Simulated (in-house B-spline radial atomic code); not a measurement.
Orbital energies and mean radii along the 76-electron series, configuration [Xe] 4f14 5d8. The effective charge is n√(-2ε), a non-relativistic measure. Computed with an all-electron radial atomic-structure program (B-spline basis): Dirac-Hartree-Fock, average of the configuration, finite nuclei.

```csv
ion,Z,energy of 5d3/2 (Eh),mean radius of 5d3/2 (bohr),energy of 4f7/2 (Eh),mean radius of 4f7/2 (bohr),energy of 5d5/2 (Eh),mean radius of 5d5/2 (bohr),effective charge of 5d3/2
Pt2+,78,-1.2013,1.5083,-4.0673,0.51562,-1.1441,1.5633,7.7503
Au3+,79,?,?,?,?,?,?,?
Hg4+,80,-2.4244,1.3079,-6.1952,0.48242,-2.3413,1.3475,11.01
Tl5+,81,-3.1276,1.2343,-7.3913,0.46765,-3.0298,1.2698,12.505
Pb6+,82,-3.8865,1.1715,-8.6682,0.45392,-3.7727,1.204,13.94
Bi7+,83,-4.6986,1.1169,-10.022,0.4411,-4.5676,1.1471,15.327
Po8+,84,-5.5619,1.0686,-11.451,0.4291,-5.4125,1.097,16.676
At9+,85,-6.4753,1.0255,-12.952,0.41783,-6.3061,1.0523,17.993
Rn10+,86,-7.4376,0.98648,-14.525,0.40721,-7.2473,1.0121,19.284
Fr11+,87,-8.448,0.951,-16.168,0.3972,-8.2351,0.97554,20.552
Ra12+,88,-9.5058,0.91849,-17.879,0.38772,-9.2689,0.94213,21.801
Ac13+,89,-10.611,0.88852,-19.658,0.37874,-10.348,0.9114,23.033
Th14+,90,-11.762,0.86077,-21.505,0.37022,-11.472,0.88298,24.25
Pa15+,91,?,?,?,?,?,?,?
U16+,92,?,?,?,?,?,?,?
Np17+,93,-15.49,0.78832,-27.441,0.34702,-15.109,0.80897,27.83
```

Question: Fill in the row of Au3+.

Answer: energy of 5d3/2 (Eh): -1.7804; mean radius of 5d3/2 (bohr): 1.3967; energy of 4f7/2 (Eh): -5.0847; mean radius of 4f7/2 (bohr): 0.49835; energy of 5d5/2 (Eh): -1.7109; mean radius of 5d5/2 (bohr): 1.4423; effective charge of 5d3/2: 9.4351.

Question: Fill in the row of Pa15+.

Answer: energy of 5d3/2 (Eh): -12.959; mean radius of 5d3/2 (bohr): 0.83497; energy of 4f7/2 (Eh): -23.418; mean radius of 4f7/2 (bohr): 0.36211; energy of 5d5/2 (Eh): -12.64; mean radius of 5d5/2 (bohr): 0.85659; effective charge of 5d3/2: 25.455.

Question: Fill in the row of U16+.

Answer: energy of 5d3/2 (Eh): -14.202; mean radius of 5d3/2 (bohr): 0.81088; energy of 4f7/2 (Eh): -25.397; mean radius of 4f7/2 (bohr): 0.35438; energy of 5d5/2 (Eh): -13.853; mean radius of 5d5/2 (bohr): 0.83199; effective charge of 5d3/2: 26.647.

Question: How does the screening of 5d3/2 change?

Answer: Z less the effective charge goes from 70.25 at Z = 78 to 65.17 at Z = 93; as the effective charge is taken from the energy by the non-relativistic formula, relativistic binding enters this too.

Run times: 16 timed runs behind this needed 1.1 to 2.3 s of wall time each (median 1.6 s), on one thread (processor not recorded).
